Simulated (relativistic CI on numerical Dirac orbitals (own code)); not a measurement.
**Crystal-field levels of Bh3+, 6d4**

Calculated by Dirac-Coulomb-Breit CI, KLI orbitals optimised for each configuration, a model potential for QED, valence Slater integrals scaled by 0.8, one configuration in a parametric crystal field (own radial code).

Field parameters in Wybourne normalisation: Oh B⁴₀ = 21Dq, B⁴₄ = √(5/14) B⁴₀. The field is a parameter set, without covalency.

S is read from ⟨S²⟩ = S(S + 1).

Levels (cm⁻¹, degeneracy): 0 (1), 7473 (3), 11221 (2), 11312 (3), 17400 (3), 17621 (2), 17789 (1), 19013 (3), 19252 (1), 21838 (3), 22683 (2), 24403 (3).

(1) Which field gives this pattern?
A. Oh, 10Dq = 15900 cm⁻¹
B. Oh, 10Dq = 18000 cm⁻¹
C. Oh, 10Dq = 24750 cm⁻¹

## Answers

(1) B. Oh, 10Dq = 18000 cm⁻¹, ground level with S = 1.19.
